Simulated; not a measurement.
Consider the atomization: `B[CH2][SnH2][Cl]` → B• + C• + Cl• + 6 H• + Sn•.

Calculated with an electronic-structure code (gas phase, PBE0-D4/def2-TZVP geometries, no zero-point term in ΔE). CBS: MP2 limit from def2 TZ/QZ plus the TZ coupled-cluster correction, frozen cores. This one scheme is used for every species, atoms too. DFT in def2-TZVPP. B3LYP here is the variant with VWN-RPA as its local correlation; programs differ in this. Open shells (•) are unrestricted, without spin–orbit coupling. Spin–orbit coupling would lower the free atoms: a little for B, C, Cl; strongly for Sn. def2 core potentials past Kr. For Sn outer-core shells are correlated without core-valence functions, so the limit isn't a true one: a few kJ/mol of doubt a bond, and 10 to 20 or more in all where bonds break to atoms. One conformer a species, not always the lowest.

`B[CH2][SnH2][Cl]`:

Cartesian coordinates in Å:
```
B 1.192 -0.873 -0.553
C -0.075 -1.011 0.272
Sn -0.788 1.039 0.036
Cl -0.325 2.070 2.077
H 2.197 -0.450 -0.055
H 1.174 -1.083 -1.734
H 0.011 -1.084 1.357
H -0.894 -1.618 -0.118
H -2.482 1.034 -0.132
H -0.009 1.976 -1.151
```

Task: What is ΔE at CCSD(T)/CBS? (An estimate is asked.)

Result: the program gave: +757.9 kcal/mol.

Task: What do these levels give: PBE-D4, r2SCAN-D4, ωB97M-V, PBE, r2SCAN, B3LYP, MP2/def2-TZVPP, SCS-MP2/def2-TZVPP, CCSD/def2-TZVPP, HF/def2-QZVPP, SCS-MP2/def2-QZVPP, HF/CBS(def2)? (An estimate is asked.)

Result: Computed: PBE-D4 759.6, r2SCAN-D4 758.5, ωB97M-V 757.6, PBE 754.4, r2SCAN 757.3, B3LYP 745.1, MP2/def2-TZVPP 741.6, SCS-MP2/def2-TZVPP 740.9, CCSD/def2-TZVPP 730.0, HF/def2-QZVPP 575.1, SCS-MP2/def2-QZVPP 753.2, HF/CBS(def2) 575.3 kcal/mol.

Largest T1 diagnostic among the species: 0.014.

From PBE to PBE0 (25 % exact exchange), in def2-TZVPP and without D4, ΔE moves by −3.9 kcal/mol: exact exchange takes away binding that semilocal exchange gives to molecules. The D4 term adds +8.4 kcal/mol with B3LYP and +4.4 kcal/mol with PBE0; it sums over pairs of atoms, weighted by their polarisabilities, and B3LYP, whose exchange is more repulsive, gets the larger term. In def2-TZVPP, CCSD(T) changes the Hartree–Fock value by +165.6 kcal/mol (the triples alone add +9.5 kcal/mol) and MP2 changes it by +167.7 kcal/mol; breaking electron pairs costs correlation energy, which Hartree–Fock lacks.

For atomizations the MP2-based limit and the directly extrapolated one differ by several kJ/mol either way, and by 10 to 25 for some Ge, Se and Sn compounds, so smaller differences from it don't rank the levels.

Wall times of runs on species here (10 atoms): PBE-D4/def2-TZVPP single point, 2.6 s; PBE0-D4/def2-TZVPP single point, 3.1 s; r2SCAN-D4/def2-TZVPP single point, 5.5 s; MP2/def2-QZVPP single point, 20 s; PBE0-D4/def2-TZVP relaxation, 45 s; CCSD(T)/def2-TZVPP single point, 2.7 min. They ran on 4 threads of Arm Neoverse V1. The hosts were shared with other jobs. The program was a development build.
